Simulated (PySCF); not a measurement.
Highest orbital energy against ionisation energy along the 6p block

Calculated with PySCF 2.14, no spin-orbit coupling. Each cell gives −ε(HOMO) / ΔSCF in eV; NIST values include spin-orbit coupling, (s) semi-empirical, (t) theoretical.

| species | UHF | LDA | PBE | PBE0 | r2SCAN | NIST (lowest levels) |
| --- | --- | --- | --- | --- | --- | --- |
| Tl²⁺ (aug-cc-pVDZ-PP with ECP60MDF, ECP) | 28.406 / 28.184 | 26.113 / 30.714 | 25.717 / 30.281 | 26.607 / 29.948 | 26.001 / 30.118 | 29.852 |
| Pb²⁺ (aug-cc-pVDZ-PP with ECP60MDF, ECP) | 30.093 / 29.775 | 27.808 / 32.577 | 27.367 / 32.087 | 28.308 / 31.743 | 27.568 / 31.846 | 31.937 |
| Bi²⁺ (aug-cc-pVDZ-PP with ECP60MDF, ECP) | 23.265 / 23.004 | 19.678 / 23.843 | 19.564 / 23.606 | 20.665 / 23.630 | 19.898 / 23.693 | 25.571 |
| Po²⁺ (aug-cc-pVDZ-PP with ECP60MDF, ECP) | 25.904 / 25.567 | 21.904 / 26.333 | 21.799 / 26.102 | 23.015 / 26.162 | 22.198 / 26.246 | 27.3 ± 0.7 (s) |
| At²⁺ (aug-cc-pVDZ-PP with ECP60MDF, ECP) | 28.613 / 28.206 | 24.155 / 28.833 | 24.062 / 28.619 | 25.404 / 28.728 | 24.552 / 28.860 | 26.58 ± 0.05 (s) |
| Rn²⁺ (aug-cc-pVDZ-PP with ECP60MDF, ECP) | 27.968 / 27.435 | 24.285 / 28.969 | 24.058 / 28.602 | 25.309 / 28.602 | 24.320 / 28.519 | 29.4 ± 1 (s) |

Q: How far is −ε(HOMO) from ΔSCF on average for each method, and why?

A: UHF 0.35 eV; LDA -4.55 eV; PBE -4.45 eV; PBE0 -3.25 eV; r2SCAN -4.12 eV. Hartree-Fock orbital energies lack relaxation and so exceed the ΔSCF value; semilocal functionals have convex E(N) from self-interaction, so their HOMO lies far too high; exact exchange moves hybrids part of the way back.

Cost: 4 of the runs behind this (PySCF) needed 0.04 to 0.32 s of wall time each, on one thread of AMD EPYC 9R45 or Arm Neoverse V1. The hosts were shared with other jobs. Work shared with other runs, such as the integrals, isn't counted.
